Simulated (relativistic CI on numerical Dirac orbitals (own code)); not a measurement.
**Ds21+: computed level list**

Method of calculation: Dirac-Coulomb-Breit CI, orbitals from a KLI potential per configuration, a model potential for QED, unscaled Slater integrals (own radial code, finite nucleus).

Configuration list (outside the closed core [Xe] 4f14 5d10): 5f⁸6s²6p, 5f¹⁰6s, 5f⁸6s²7s, 5f⁸6s²8s. The list is cut by size and lacks configurations that can hold low levels.

```csv
No.,Configuration,Term,J,E (eV),%,Lifetime (s)
1,5f⁸(5G)6p,⁶F°,11/2,0.0000,25,
2,5f⁸(3F)6p,⁴D°,7/2,1.0467,18,1.61e+04
3,5f⁸(7F)6p,⁶G°,13/2,1.0789,28,2.18e-01
4,5f⁸(5D)6p,⁴F°,9/2,1.7862,22,3.07e-01
5,5f⁸(3P)6p,⁴P°,3/2,3.1311,18,1.84e+02
6,5f⁸(7F)6p,⁸F°,9/2,3.5193,20,1.14e-03
7,5f⁸(5D)6p,⁶F°,5/2,3.5489,17,3.18e-02
8,5f⁸(7F)6p,⁶G°,11/2,4.4952,15,8.47e-04
9,5f⁸(7F)6p,⁶D°,5/2,4.7947,25,7.95e-04
10,5f⁸(5D)6p,⁶F°,1/2,5.2133,33,7.90e-03
11,5f⁸(7F)6p,⁸G°,7/2,5.3519,18,9.36e-04
12,5f⁸(7F)6p,⁶G°,13/2,5.8359,15,6.27e-04
13,5f⁸(7F)6p,⁶F°,11/2,6.1857,19,2.82e-04
14,5f⁸(5D)6p,⁶F°,3/2,6.4439,27,1.15e-03
15,5f⁸(5D)6p,⁶D°,1/2,6.5584,36,9.15e-04
16,5f⁸(3H)6p,⁴I°,9/2,7.0640,17,6.63e-04
17,5f⁸6s²6p,⁴G°,7/2,7.2613,13,3.08e-04
18,5f⁸6s²6p,⁴I°,15/2,7.5494,17,2.83e-03
19,5f⁸(3M)6p,⁴L°,19/2,7.7522,26,
20,5f⁸(5L)6p,⁴M°,21/2,7.7889,32,
21,5f⁸(3I)6p,⁴H°,13/2,8.0406,18,4.11e-04
22,5f⁸6s²6p,⁴K°,17/2,8.2583,18,1.96e-01
23,5f⁸(3H)6p,⁴I°,11/2,8.3147,13,1.33e-03
24,5f⁸6s²6p,⁴G°,9/2,8.6007,13,2.81e-04
25,5f⁸(5D)6p,⁶D°,7/2,8.6730,17,2.83e-04
26,5f⁸(3F)6p,⁴G°,5/2,8.9493,29,7.93e-04
27,5f⁸(3G)6p,⁴H°,7/2,9.0122,17,5.64e-04
28,5f⁸6s²6p,⁴I°,13/2,9.1359,16,5.24e-03
29,5f⁸(3K)6p,⁴I°,15/2,9.2504,23,2.77e-03
30,5f⁸6s²6p,⁴H°,11/2,9.3968,18,5.81e-04
```

Energies count from the lowest computed level; ° marks odd parity; lifetimes are radiative, by E1, M1, E2, M2 decay to levels of this space only; some are left blank where a channel outside the calculation adds to the decay or the decay crosses a small, uncertain gap. Percentages are summed over parent terms; the parents shown are those of the largest component, closed shells are left out there.

The mean weight of the leading LS term, summed over parents, in these 30 levels is 21 %, and that of the leading jj configuration (from the same eigenvectors) 77 %, so jj coupling describes them better and the LS labels are nominal.

At this charge energies of transitions that change n are usually good to better than 1 %, and those within a shell (Δn = 0) to a few per cent. Terms inside the open d or f shell come out 10 to 20 % too wide with unscaled integrals.

LS names give the leading component of a level, which can be under half, so a name can repeat, a term be missing and a line seem to break the LS rules.

The calculation behind this took 2.2 s of wall time on one thread (processor not recorded).
